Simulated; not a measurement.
`N[SiH]([SeH])Br` + `[CH3][Ga]([F])[SiH3]` → `N[SiH]([SiH3])Br` + `[CH3][Ga]([F])[SeH]`  (redistribution)

Gas-phase electronic energies from the program, PBE0-D4/def2-TZVP geometries. CBS: MP2 limit from def2 TZ/QZ plus the TZ coupled-cluster correction, frozen cores. Functionals use def2-TZVPP. HSE06 is defined as in plane-wave codes. For Br, Ga, Se outer-core shells are correlated without core-valence functions, which leaves a few kJ/mol of doubt a bond. Scalar relativity is left out up to krypton. Each species was taken in one conformer, which may not be the lowest.

`N[SiH]([SeH])Br`:

Z-matrix (Å, degrees):
```
Si
Se 1 2.266
Br 1 2.240 2 108.5
N 1 1.697 2 105.2 3 -125.0
H 1 1.477 2 114.9 3 116.8
H 2 1.467 1 93.1 3 -26.6
H 4 1.008 1 120.2 2 -159.6
H 4 1.008 1 120.7 2 52.1
```

`[CH3][Ga]([F])[SiH3]`:

Z-matrix (Å, degrees):
```
C
Ga 1 1.958
H 1 1.091 2 110.0
H 1 1.091 2 111.5 3 -121.9
H 1 1.094 2 109.5 3 119.0
F 2 1.772 1 112.9 3 -21.2
Si 2 2.409 1 134.0 3 158.8
H 7 1.489 2 110.1 1 46.4
H 7 1.485 2 111.9 1 167.8
H 7 1.490 2 109.3 1 -71.6
```

`N[SiH]([SiH3])Br`:

Cartesian coordinates in Å:
```
N 0.097 1.691 -0.606
Si 0.390 0.014 -0.729
Si -0.727 -1.119 0.979
Br 2.558 -0.576 -0.523
H 0.193 2.158 0.281
H 0.353 2.303 -1.366
H 0.014 -0.398 -2.102
H -0.363 -2.559 0.949
H -0.313 -0.536 2.284
H -2.201 -0.978 0.834
```

`[CH3][Ga]([F])[SeH]`:

Cartesian coordinates in Å:
```
C 0.967 -1.076 0.156
Ga -0.413 0.295 0.085
F -1.691 0.255 1.298
Se -0.665 2.060 -1.394
H 1.619 -1.029 -0.715
H 1.566 -0.939 1.059
H 0.498 -2.060 0.206
H -1.881 2.494 -0.693
```

```json
{"level": "LDA (SPW92)", "ΔE (kJ/mol)": "-22.0"}
{"level": "ωB97X-V", "ΔE (kJ/mol)": "-25.2"}
{"level": "B2PLYP", "ΔE (kJ/mol)": "-25.8"}
{"level": "HSE06", "ΔE (kJ/mol)": "-25.1"}
{"level": "LC-ωPBE", "ΔE (kJ/mol)": "-23.7"}
{"level": "RPA@PBE/def2-TZVPP", "ΔE (kJ/mol)": "-26.3"}
{"level": "HF/def2-TZVPP", "ΔE (kJ/mol)": "-33.7"}
{"level": "MP2/CBS(def2)", "ΔE (kJ/mol)": "-20.9"}
```

Problem. What does CCSD(T)/CBS give? (Best estimate.)

Solution. The calculation gave: -23.2 kJ/mol. The listed levels differ from it by 1.2, -2.0, -2.6, -1.9, -0.5, -3.1, -10.5, 2.3 kJ/mol.

Largest T1 diagnostic among the species: 0.014.

At CCSD(T), def2-SVP lies −10.3 kJ/mol from the extrapolated value and def2-TZVPP −3.8 kJ/mol. From BLYP to BHLYP (50 % exact exchange), in def2-TZVPP and without D4, ΔE moves by −3.0 kJ/mol.

CCSD(T)/CBS has its own doubt, a few kJ/mol and more with outer-core shells, so smaller differences from it don't rank the levels.

Wall times of runs on species here (8 to 10 atoms): PBE0-D4/def2-TZVPP single point (4 runs), 2.9 to 5.5 s each on 2 to 4 threads; CCSD(T)/def2-SVP single point (4 runs), 4.4 to 13 s each on 2 to 4 threads, plus one NVIDIA H100 GPU for one of the runs; PBE0-D4/def2-TZVP relaxation (4 runs), 19 to 48 s each on 2 to 4 threads, plus one NVIDIA H100 GPU for one of the runs; PBE0-D4/def2-TZVP vibrational analysis (4 runs), 85 s to 2.6 min each on 2 to 4 threads, plus one NVIDIA H100 GPU for one of the runs. They ran on various AMD EPYC, Arm Neoverse and Intel Xeon processors (where recorded). Some hosts and some GPUs were shared with other jobs. The program was a development build.
